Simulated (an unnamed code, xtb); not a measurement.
Isomers of C3H9OSi in order of energy

8 gas-phase structures of C3H9OSi, found in a search over its isomers (lower ones may exist). Each was relaxed with GFN2-xTB; where two conformers were screened, the lower at r2SCAN-D4/def2-SVP is listed:

A. `C[C](C)[SiH2]O`, a doublet
B. `CC(C)O[SiH2]`, a doublet
C. `CCO[SiH]C`, a doublet
D. `CCCO[SiH2]`, a doublet
E. `CCC[SiH]O`, a doublet
F. `C[C](C)O[SiH3]`, a doublet
G. `CC[CH]O[SiH3]`, a doublet
H. `CC(C)[SiH]O`, a doublet

Task: Estimate their order in r2SCAN-D4/def2-SVP energy at these geometries, lowest first.

Result: Calculated order at r2SCAN-D4/def2-SVP: E (0.000), H (0.020), A (0.054), C (0.164), B (0.489), F (0.636), D (0.674), G (0.905) eV. Less than 1 kcal/mol parts E and H; H and A; F and D, so the order within those pairs means little.

Energies above the lowest of each column, in eV; the last columns are at B3LYP/6-31G* geometries and were run for some of them only (a dash: not run or not comparable):

```
structure  GFN2-xTB  HF/STO-3G  r2SCAN-D4/def2-SVP  B3LYP/6-31G*  CCSD(T)/def2-SVP + ΔMP2/def2-TZVPP
        E     0.411      0.201               0.000         0.014                               0.000
        H     0.428      0.272               0.020         0.069                                   –
        A     0.367      0.149               0.054         0.093                                   –
        C     0.464      0.000               0.164         0.000                               0.278
        B     0.082      0.472               0.489             –                                   –
        F     0.000      0.197               0.636             –                                   –
        D     0.178      0.552               0.674             –                                   –
        G     0.265      0.358               0.905             –                                   –
```

CCSD(T)/def2-SVP + ΔMP2/def2-TZVPP puts E lowest of those it was run on; GFN2-xTB picks F, HF/STO-3G picks C, B3LYP/6-31G* picks C. Flexible structures stand in one conformer each, not always the lowest. Frequencies (B3LYP/6-31G*) were run for C, E alone. Open shells are spin-unrestricted. ΔMP2 is the change of the MP2 energy from the smaller to the larger basis.

Over these structures GFN2-xTB departs from r2SCAN-D4/def2-SVP by 0.451 eV on average once a common shift is removed. The r2SCAN-D4/def2-SVP energy: about 4.2 s on a shared host (unnamed code, xtb 6.7.1 (Pople sets with spherical d functions)).

Hardware for the timed runs behind this: 2 threads of Arm Neoverse V1. The machines were shared, and the unnamed code was a development build.
